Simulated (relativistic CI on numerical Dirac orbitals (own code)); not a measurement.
A reference radial Dirac CI calculation of Ra3+ gave the lowest total energy -24972.00421 Ha in 12 SCF steps, from this input:

```
atom Ra  Z=88  charge=3  electrons=85
nucleus A=226  rms_radius_fm=5.7211
hamiltonian dirac-coulomb  breit=on  qed=on  c_scale=1
orbitals kli  potential=per-configuration
slater_scale 1
correlation none
mixing on
grid step=0.0125 r_max=64.9
scf mixing=0.4 start=green max_iterations=150 tolerance=2e-08 node_fill=0.05
configurations
  [Xe] 4f14 5d10 6s2 6p5
end
```

One setting was then changed, and the output read:

```
SCF 1: [Xe] 4f14 5d10 6s2 6p5
 iter      energy (Ha)   residual   last orbital (Ha)
    1    -24970.942339   3.42e+00     -2.58007
    2    -25020.680399   1.11e+00     -1.76372
    3    -25025.817875   2.93e-01     -1.52380
    4    -25026.093799   1.46e-01     -1.57070
    5    -25026.127844   1.57e-02     -1.54542
    6    -25026.126387   7.05e-03     -1.54108
    7    -25026.127855   2.52e-03     -1.54350
    8    -25026.127562   2.82e-04     -1.54306
    9    -25026.127526   4.26e-06     -1.54299
   10    -25026.127525   4.72e-06     -1.54299
   11    -25026.127526   1.91e-07     -1.54299
   12    -25026.127526   6.31e-09     -1.54299
orbital energies (Ha): 5s -9.8757  5p1/2 -7.9306  5p3/2 -6.5105  5d3/2 -3.6858  5d5/2 -3.4848  6s -2.2948  6p1/2 -1.7663  6p3/2 -1.5430
configuration averages (Ha): Dirac-Coulomb, Breit, QED
  6p5                         -25026.127526   31.931575   22.268126
levels: no., configuration, term, J, E (cm-1), weight
   1 6p5                    2P*  3/2              0.0  1.00
   2 6p5                    2P*  1/2          50398.8  1.00
lowest total energy -24972.004370 Ha
end: converged
```

**Question.** Which setting was changed?
A. SCF mixing
B. start potential
C. Breit term
D. grid step

**Answer.** D. The grid step 0.008.
